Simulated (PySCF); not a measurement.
Isomers of C6H6IN. Level of theory: PBE0-D3(BJ)/def2-SVP geometry optimisation, gas phase, def2 core potentials past Kr in PySCF 2.14.0. One conformer each; no zero-point energy, no entropy. No frequencies were run at this level. Point groups hold within 0.08 Å.

Question: Order them by energy at this level, lowest first, and give relative energies in kcal/mol.
A. `Nc1ccccc1I`
B. `NC1=CC(I)=CC=C1`
C. `Nc1ccc(I)cc1`

Answer: A (0.0), B (1.2), C (1.4).

Neighbours under 2.5 kcal/mol apart (Nc1ccccc1I and Nc1cccc(I)c1; Nc1cccc(I)c1 and Nc1ccc(I)cc1) can change places with a better method, another conformer or zero-point energy.

```json
{"SMILES": "Nc1ccccc1I", "E (Eh)": "-584.19087", "E rel (kcal/mol)": "0.0", "dipole (D)": "1.91", "point group": "near Cs", "A, B, C (MHz)": "2831, 733.4, 582.7"}
{"SMILES": "Nc1cccc(I)c1", "E (Eh)": "-584.18890", "E rel (kcal/mol)": "1.2", "dipole (D)": "3.14", "point group": "near Cs", "A, B, C (MHz)": "3259, 575.8, 489.5"}
{"SMILES": "Nc1ccc(I)cc1", "E (Eh)": "-584.18869", "E rel (kcal/mol)": "1.4", "dipole (D)": "3.71", "point group": "Cs", "A, B, C (MHz)": "5609, 487.2, 448.4"}
```

As an exercise, what shares would exp(−E/RT) give at 1000 K from these electronic energies alone (no entropy, no degeneracies)?

RT = 1.987 kcal/mol: Nc1ccccc1I 49.0 %, Nc1cccc(I)c1 26.3 %, Nc1ccc(I)cc1 24.6 %.

Cost: 3 timed runs behind this (PBE0-D3(BJ)/def2-SVP geometry optimisation; inputs of 14 atoms) took 2 to 2.2 min of wall time each, on one thread of various Arm Neoverse and Intel Xeon processors. The hosts were shared with other jobs.
